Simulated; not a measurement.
## Isomers

Structures of CH4BNSi, closed shell, relaxed at PBE0-D4/def2-TZVP (vibrations not checked; lower isomers may exist, and structures with a doubtful reference or unclear bonds are left out). Computed with an electronic-structure code (basis: def2-TZVPP); correlated methods freeze the cores. B3LYP uses VWN-RPA correlation.

(1) Rank them by CCSD(T) energy, lowest first, and give each one's height above the lowest. Links in brackets join atoms within 1.22 times the sum of their covalent radii (1.1 for two metals). (An estimate is asked for; the value comes from the calculation.)
A.
CH₄BNSi ([BH][C][N][SiH3])
```
8
angstrom
B 0.1508 1.7396 -0.2808
C -0.3110 0.4524 -0.0451
N -0.7329 -0.6805 0.1698
Si 0.0795 -2.1965 -0.2094
H 0.4576 2.8568 -0.4397
H 1.4037 -1.9871 -0.8525
H 0.2246 -2.9189 1.0765
H -0.8339 -2.9392 -1.1097
```
B.
CH₄BNSi ([BH2][C][N][SiH2])
```
8
angstrom
B 0.1744 2.1090 0.1567
C 0.0912 0.6498 0.0220
N -0.0050 -0.5240 -0.0656
Si 0.1771 -2.1972 -0.4141
H -0.3930 2.7843 -0.6436
H 0.8012 2.5585 1.0642
H 0.2725 -2.8216 0.9351
H -1.1183 -2.5589 -1.0547
```
C.
CH₄BNSi ([NH2][C]1[BH]2[H][Si]21)
```
8
angstrom
B 0.0246 1.1667 -0.1222
Si -1.7231 0.3978 0.7390
C -0.1883 -0.2608 0.1108
N 0.4977 -1.3933 -0.0889
H 0.8380 1.9166 -0.5609
H -0.9819 1.8455 0.2663
H 1.4110 -1.3836 -0.5058
H 0.1222 -2.2889 0.1617
```
D.
CH₄BNSi ([CH]1[BH]2[NH][SiH]12)
```
8
angstrom
B -0.0814 0.5388 -0.5067
C -0.4974 1.3415 0.7333
Si -0.0871 -0.1416 1.4651
N 0.6410 -0.6713 0.0109
H -0.3430 0.6959 -1.6624
H -0.9658 2.2910 0.9111
H -0.3486 -1.0141 2.6438
H 0.6156 -1.5646 -0.4523
```

(2) Do PBE-D4, r2SCAN-D4, PBE0-D4, B3LYP-D4, wB97M-V, HF, MP2 give the same order? (Judge from chemistry; the calculation decides.)

No T1 diagnostic of these runs exceeds 0.031. The T1 diagnostic is large here, which may signal multireference character or strong orbital relaxation, so CCSD(T) is less sure. The restricted Hartree–Fock reference is unstable towards an unrestricted one at one or more of these structures. A large double-excitation amplitude points to some diradical character; no triplet was computed.

For scale, one of the runs: CCSD(T)/def2-TZVPP, 191 basis functions, launched by `dft run in.yaml --threads 2 --pin off --events-out ev --progress --plain --max-ram 4352MiB`. Hardware: 2 CPU threads of an Intel Xeon Platinum 8259CL, shared host. Wall time 59 s; peak host memory 2 GiB.

Results:

(1) The calculation gives: D (0.00 kcal/mol), C (18.56 kcal/mol), B (29.81 kcal/mol), A (51.77 kcal/mol). Heights count from the lowest.

(2) The calculation gives: All do.
